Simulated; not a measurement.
Consider the redistribution: `[OH][Ge]([OH])([SiH3])[GeH3]` + `CC1BOB1` → `[GeH3][CH]1BOB1` + `[CH3][Ge]([OH])([OH])[SiH3]`.

Program: an electronic-structure code. Geometries: PBE0-D4/def2-TZVP. ΔE: electronic, gas phase. CCSD(T)/CBS adds triple-zeta CCSD(T) − MP2 to the extrapolated MP2 energy (def2 sets, frozen cores). DFT in def2-TZVPP. For Ge outer-core shells are correlated without core-valence functions, which leaves a few kJ/mol of doubt a bond. Scalar relativity is left out up to krypton. Each species was taken in one conformer, which may not be the lowest.

`[OH][Ge]([OH])([SiH3])[GeH3]`:

Z-matrix (Å, degrees):
```
Ge
O 1 1.790
Si 1 2.383 2 105.2
O 1 1.790 2 109.6 3 112.7
Ge 1 2.443 2 108.5 3 -129.0
H 2 0.960 1 113.6 3 171.6
H 3 1.485 1 108.8 2 178.6
H 3 1.486 1 108.8 2 -62.6
H 3 1.484 1 109.9 2 58.0
H 4 0.960 1 113.6 2 75.8
H 5 1.542 1 109.1 2 -59.3
H 5 1.537 1 110.9 2 60.0
H 5 1.537 1 110.9 2 -178.6
```

`CC1BOB1`:

Z-matrix (Å, degrees):
```
C
C 1 1.510
H 1 1.093 2 111.4
H 1 1.093 2 111.7 3 -119.8
H 1 1.093 2 111.7 3 119.8
B 2 1.575 1 127.8 3 48.9
B 2 1.574 1 127.8 3 -48.2
H 2 1.100 1 112.9 3 -179.7
O 6 1.393 2 98.3 1 -143.7
H 6 1.194 2 137.6 1 24.9
H 7 1.194 2 137.6 1 -24.9
```

`[GeH3][CH]1BOB1`:

Cartesian coordinates in Å:
```
Ge -1.345 -0.274 0.790
C 0.483 0.309 0.389
B 0.599 0.947 -1.034
O 0.890 -0.207 -1.764
B 1.244 -0.718 -0.514
H -2.187 0.937 1.229
H -1.319 -1.306 1.930
H -1.969 -0.907 -0.464
H 0.905 0.753 1.289
H 0.647 2.048 -1.492
H 2.052 -1.581 -0.358
```

`[CH3][Ge]([OH])([OH])[SiH3]`:

```xyz
13

C     1.259   -1.160    0.855
Ge    0.307    0.199   -0.151
O     0.959    1.727    0.511
O     0.713    0.125   -1.890
Si   -2.083    0.175   -0.132
H     0.984   -1.108    1.909
H     1.023   -2.153    0.472
H     2.333   -0.985    0.767
H     0.600    2.501    0.071
H     1.661    0.154   -2.047
H    -2.595    1.400   -0.801
H    -2.596   -1.028   -0.838
H    -2.566    0.154    1.274
```

| level | ΔE (kJ/mol) |
| --- | --- |
| PBE0-D4 | -24.4 |
| PBE | -17.8 |
| CCSD/def2-TZVPP | -38.9 |
| MP2/CBS(def2) | -43.7 |

Problem. What does CCSD(T)/CBS give? (Best estimate.)

Solution. The program gave: -37.2 kJ/mol. The listed levels differ from it by 12.8, 19.4, -1.7, -6.5 kJ/mol.

Largest T1 diagnostic among the species: 0.014.

In def2-TZVPP, CCSD(T) changes the Hartree–Fock value by −6.0 kJ/mol (the triples alone add −1.1 kJ/mol) and MP2 changes it by −12.5 kJ/mol. From PBE to PBE0 (25 % exact exchange), in def2-TZVPP and without D4, ΔE moves by −5.6 kJ/mol.

CCSD(T)/CBS has its own doubt, a few kJ/mol and more with outer-core shells, so smaller differences from it don't rank the levels.

Wall-clock times of runs on species here (11 to 13 atoms): PBE0-D4/def2-TZVPP single point (4 runs), 1.8 to 6.5 s each on 2 to 4 threads, plus one NVIDIA H100 GPU for 2 of the runs; CCSD(T)/def2-TZVPP single point (4 runs), 5.5 s to 4.6 min each on 2 to 4 threads, plus one NVIDIA H100 GPU for 2 of the runs; PBE0-D4/def2-TZVP relaxation (4 runs), 17 to 59 s each on 2 to 4 threads, plus one NVIDIA H100 GPU for 2 of the runs; PBE0-D4/def2-TZVP vibrational analysis (2 runs), 98 s to 3 min each on 2 to 4 threads. They ran on various AMD EPYC and Intel Xeon processors. The hosts and some GPUs were shared with other jobs. The program was a development build.
